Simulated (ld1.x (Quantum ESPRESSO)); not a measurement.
**PBE PAW dataset for Gd, scalar-relativistic all-electron reference.**

- Element: Gd
- Generator: ld1.x (Quantum ESPRESSO) 7.5
- Type: PAW
- Functional: PBE
- Relativity: scalar-relativistic
- Frozen core: [Kr] 4d10
- Valence charge: 18
- Reference configuration: 4f7 5s2 5p6 5d1 6s2 6p0
- Partial waves: 5s (bound): rcut 1.85, rcutus 2.00 bohr; 6s (bound): rcut 1.85, rcutus 2.00 bohr; 5p (bound): rcut 2.70, rcutus 2.90 bohr; 6p (bound, empty): rcut 2.70, rcutus 2.90 bohr; 5d (bound): rcut 2.55, rcutus 3.00 bohr; 5d channel at 0.3 Ry: rcut 2.55, rcutus 3.00 bohr; 4f (bound): rcut 0.80, rcutus 0.95 bohr; 4f channel at -0.3 Ry: rcut 0.80, rcutus 0.95 bohr
- Local potential: all-electron potential smoothed inside 2.20 bohr (lloc = -2)
- Core correction: Bessel-smoothed model core inside 0.60 bohr
- Augmentation charge: BESSEL, radius 0.70 bohr

All-electron outer shells of the reference configuration (PBE, scalar-relativistic, ld1.x):

| shell | level (eV) | outermost node (bohr) | outermost maximum (bohr) |
| --- | --- | --- | --- |
| 4p | -276.39 | 0.29 | 0.54 |
| 4d | -147.72 | 0.27 | 0.56 |
| 5s | -49.74 | 0.65 | 1.20 |
| 5p | -27.26 | 0.70 | 1.35 |
| 4f | -8.70 | – | 0.56 |
| 6s | -4.13 | 1.60 | 3.37 |
| 5d | -2.53 | 0.79 | 1.95 |
| 6p | -1.33 | 1.93 | 4.55 |

Estimate the cutoffs (Ry, on a coarse ladder) from which the occupation-weighted sum of valence levels, in a spherical-Bessel basis at the reference potential, stays within 10 and 1 mRy of its value at 400 Ry.

230 Ry and over 300 Ry.

What does a ghost test show?

No extra level below or beside the all-electron valence levels (s, p, d, f tested).

Is the overlap operator S = 1 + Σ q|β⟩⟨β| positive definite (Bessel basis up to 400 Ry)?

Yes: its lowest eigenvalue is 0.10 (p channel).

Which valence shell sets the plane-wave cutoff?

4f: its level needs 230 Ry to come within 1 mRy, against 18 Ry for 6s.

Its largest configuration-test error is +27 meV (4f7 5s2 5p6 5d1 6s1 6p0). Test run stopped at test 2 of 7 (negative rho).

Cost: the calculation behind this took 3.8 s (wall time) on one thread (processor not recorded).
